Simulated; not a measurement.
Polarisabilities and homonuclear dispersion coefficients (atomic units). Code: a radial shooting solver on a logarithmic mesh with Libxc functionals. Model: scalar-relativistic Kohn-Sham, exchange-only LDA, spin-polarised, spherical densities, finite nucleus; open shells are filled with parallel spins first (spin-orbit coupling, left out, can overturn this in heavy ions); Fermi nuclear charge, rms radius of each element as measured or else 0.836 A^(1/3) + 0.57 fm. Response by self-consistent Sternheimer equations with the Hartree and adiabatic exchange-only LDA kernel, the relativistic mass of each level held fixed and spin-orbit coupling left out. For heavy and open-shell atoms this level of theory can miss by tens of per cent. "Uncoupled" leaves out the induced potential. Quadrupole and octupole values are given only where no p, d or f shell is open.

| species | configuration | alpha1 (bohr^3) | alpha1, uncoupled | alpha2 (bohr^5) | alpha3 (bohr^7) | C6 | C8 | recommended alpha1 |
|---|---|---|---|---|---|---|---|---|
| Re | [Xe] 4f14 5d5 6s2 | 70.36 | 138.6 | - | - | 816.4 | - | 62 +/- 3 |
| Kr2+ | [Ar] 3d10 4s2 4p4 | 7.601 | 12.03 | - | - | 37.91 | - | - |
| Ho3+ | [Xe] 4f10 | 5.325 | 10.56 | - | - | 28.03 | - | - |
| Ba+ | [Xe] 6s1 | 120.8 | 162.1 | 4645 | 38930 | 1289 | 144000 | - |
| No+ | [Rn] 5f14 7s1 | 45.50 | 72.26 | 612.7 | 6944 | 378.2 | 21800 | - |
| Ca+ | [Ar] 4s1 | 72.10 | 91.77 | 1253 | 10750 | 506.5 | 35050 | - |
| Am | [Rn] 5f7 7s2 | 157.2 | 311.1 | - | - | - | - | 131 +/- 25 |

Recommended values: Schwerdtfeger and Nagle, table of static dipole polarisabilities (2023 update), measured or computed.

Timing: 7 timed runs behind this took 0.63 to 5.4 s of wall time each (median 1.7 s), on one thread (processor not recorded).
